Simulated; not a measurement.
An input meant for Ag2F (charge 0, doublet).

```yaml
crystal:
  periodic: [false, false, false]
  atoms:
    - {symbol: Ag, position_ang: [-0.064520, 1.480333, 0.008271]}
    - {symbol: Ag, position_ang: [-1.027360, -1.067599, 0.012685]}
    - {symbol: F, position_ang: [1.091880, -0.412725, -0.020956]}
basis:
  gaussian: {orbitals: cc-pVTZ-rifit, final_grid: {core_spheres: 5, valence_spheres: 4, degree: 11}}
magnetization: {spin_polarized: true, initial_magnetization: 1}
hamiltonian: {xc: {name: PBE0}}
scf: {omitted_lower_state_checks: [starts]}
output: {forces: true}
```

```sh
$ dft run in.yaml --threads 4 --pin off --events-out ev --progress --plain --max-ram 3916MiB
```

Output, abridged:

```
Functional definition: PBE0
Error: [file] the basis set cc-pVTZ-RIFIT has no functions for Ag
```

In this input the basis set is misnamed or doesn't suit the job. The program refused the input.

Timing: the calculation behind this (3 atoms in its input) lasted 0.05 s of wall time on 4 threads of Arm Neoverse V1. The host was shared with other jobs. The program was a development build.
